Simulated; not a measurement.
Isolated molecules relaxed with PBE0-D4/def2-TZVP; ΔE leaves out vibrations. CCSD(T)/CBS adds triple-zeta CCSD(T) − MP2 to the extrapolated MP2 energy (def2 sets, frozen cores). DFT in def2-TZVPP. B3LYP here is the variant with VWN-RPA as its local correlation; programs differ in this. Elements past krypton have def2 core potentials. For I outer-core shells are correlated without core-valence functions, which leaves a few kJ/mol of doubt a bond. Each species was taken in one conformer, which may not be the lowest.

Reaction (redistribution): `Cl[SiH2]I` + `[CH3][Al]([Cl])[O][SiH3]` → `Cl[SiH](Cl)I` + `[CH3][AlH][O][SiH3]`

| level | ΔE (kJ/mol) | difference from CCSD(T)/CBS |
| --- | --- | --- |
| LDA (SPW92) | 70.4 | -9.0 |
| PBE-D4 | 72.3 | -7.1 |
| r2SCAN-D4 | 79.4 | 0.0 |
| PBE0-D4 | 76.4 | -3.0 |
| B3LYP-D4 | 77.1 | -2.3 |
| BHLYP-D4 | 81.1 | 1.7 |
| PBE | 74.6 | -4.8 |
| CAM-B3LYP | 81.1 | 1.7 |
| MP2/def2-TZVPP | 78.8 | -0.6 |
| MP2/def2-QZVPP | 77.2 | -2.2 |
| CCSD(T)/CBS | 79.4 | 0 |

Largest T1 diagnostic among the species: 0.011.

In def2-TZVPP, CCSD(T) changes the Hartree–Fock value by −9.4 kJ/mol (the triples alone add −1.9 kJ/mol) and MP2 changes it by −12.4 kJ/mol. From BLYP to BHLYP (50 % exact exchange), in def2-TZVPP and without D4, ΔE moves by +6.0 kJ/mol.

CCSD(T)/CBS has its own doubt, a few kJ/mol and more with outer-core shells, so smaller differences from it don't rank the levels.

Wall times of runs on species here (5 to 11 atoms): PBE-D4/def2-TZVPP single point (4 runs), 1.3 to 4.4 s each; r2SCAN-D4/def2-TZVPP single point (4 runs), 2.2 to 7.5 s each; MP2/def2-QZVPP single point (4 runs), 6 to 31 s each; PBE0-D4/def2-TZVP vibrational analysis (4 runs), 22 s to 3.7 min each. They ran on 2 to 4 threads (processor not recorded). The program was a development build.
